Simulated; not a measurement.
`[AlH2][NH][SiH2][GeH3]` + `C1=CN1` → `[GeH3][N]1C=C1` + `[AlH2][NH][SiH3]` at 298.15 K and 1 bar (cleavage of the Ge–Si bond).

Gas-phase electronic energies from the program, PBE0-D4/def2-TZVP geometries. CCSD(T)/CBS is the MP2 limit (def2-TZVPP, def2-QZVPP) plus CCSD(T) − MP2 in def2-TZVPP, frozen cores. For Ge outer-core shells are correlated without core-valence functions, which leaves a few kJ/mol of doubt a bond. Scalar relativity is left out up to krypton. Each species was taken in one conformer, which may not be the lowest.

```tsv
species	CCSD(T)/CBS energy (Eh)	H − E (kJ/mol)	S (J/(mol·K))
`[AlH2][NH][SiH2][GeH3]`	-2666.76326	210.0	390.3
`C1=CN1`	-132.46664	127.0	248.9
`[GeH3][N]1C=C1`	-2209.77329	165.2	321.8
`[AlH2][NH][SiH3]`	-589.44550	161.8	314.0
```

H − E and S are ideal-gas, rigid-rotor, harmonic terms from PBE0-D4/def2-TZVP, for one conformer and one mirror image of each species. 1 Eh = 2625.50 kJ/mol, R = 8.31446 J/(mol·K).

Task: By hand: ΔE, ΔH, ΔS and ΔG.

Result: ΔE = (-2209.77329) + (-589.44550) − (-2666.76326) − (-132.46664) = 0.01111 Eh = 29.2 kJ/mol. Δ(H − E) = 165.2 + 161.8 − 210.0 − 127.0 = -10.0, so ΔH = 19.2 kJ/mol. ΔS = 321.8 + 314.0 − 390.3 − 248.9 = -3.4 J/(mol·K). ΔG = 19.2 − 298.15 × (-3.4)/1000 = 20.2 kJ/mol.

Task: By hand: the equilibrium constant, and the temperature at which ΔG would vanish if ΔH and ΔS stayed fixed.

Result: log₁₀ K = −ΔG/(RT ln 10) = -3.5. ΔH and −TΔS have one sign here, so there is no such temperature.

The number of gas molecules stays the same, so ΔS is small and ΔH decides. A doubt of 5 kJ/mol in ΔE shifts log₁₀ K by 0.9 here. Other conformers and mirror images would add mixing entropy, several J/(mol·K) or more a flexible species. Modes under 60 cm⁻¹, often nearly free rotors, make the harmonic entropy too high. These are equilibria of isolated gas molecules and say nothing of rates. Largest T1 diagnostic: 0.013 (customary marks: 0.02 for closed shells, 0.045 for open ones).

ΔS is within the doubt of such terms, so its sign, and with it that verdict, could turn.

Wall-clock times of runs on species here (6 to 12 atoms): PBE0-D4/def2-TZVPP single point (4 runs), 0.85 to 3.4 s each; MP2/def2-QZVPP single point (4 runs), 4.4 to 25 s each; PBE0-D4/def2-TZVP relaxation (4 runs), 6 to 33 s each; CCSD(T)/def2-TZVPP single point (4 runs), 6.5 s to 2.2 min each; PBE0-D4/def2-TZVP vibrational analysis (4 runs), 23 s to 3.2 min each. They ran on 2 to 4 threads of various Arm Neoverse and Intel Xeon processors (where recorded). Some hosts were shared with other jobs. The program was a development build.
